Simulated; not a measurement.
`C[Si]1(C)C[SiH2]1` → `C[SiH]1C[SiH2]C1`  (isomerisation)

Program: an electronic-structure code. Geometries: PBE0-D4/def2-TZVP. ΔE: electronic, gas phase. CCSD(T)/CBS adds triple-zeta CCSD(T) − MP2 to the extrapolated MP2 energy (def2 sets, frozen cores). DFT in def2-TZVPP. Close contacts that the SMILES don't draw, and that count in the energies: H···Si 1.63 Å in `C[Si]1(C)C[SiH2]1`.

CCSD(T)/CBS gives -27.2 kcal/mol.

Task: Another level gave -25.6 kcal/mol. Which?
A. ωB97M-V/def2-TZVPP
B. PBE-D4/def2-TZVPP
C. HF/def2-TZVPP
D. SCS-MP2/def2-TZVPP

Result: A. ωB97M-V -25.6, SCS-MP2/def2-TZVPP -29.3, HF/def2-TZVPP -32.9, PBE-D4 -22.2 kcal/mol.

Largest T1 diagnostic among the species: 0.013.

In def2-TZVPP, CCSD(T) changes the Hartree–Fock value by +6.5 kcal/mol (the triples alone add +1.0 kcal/mol) and MP2 changes it by +4.0 kcal/mol. From PBE to PBE0 (25 % exact exchange), in def2-TZVPP and without D4, ΔE moves by −3.2 kcal/mol.

CCSD(T)/CBS has its own doubt, a few kJ/mol and more with outer-core shells, so smaller differences from it don't rank the levels.

Wall times of runs on species here (15 atoms): PBE-D4/def2-TZVPP single point (2 runs), 2.3 to 3 s each; CCSD(T)/def2-TZVPP single point (2 runs), 4 to 9.5 min each. They ran on 4 threads of AMD EPYC 7B13 or Intel Xeon 6975P-C. The hosts were shared, and the program was a development build.
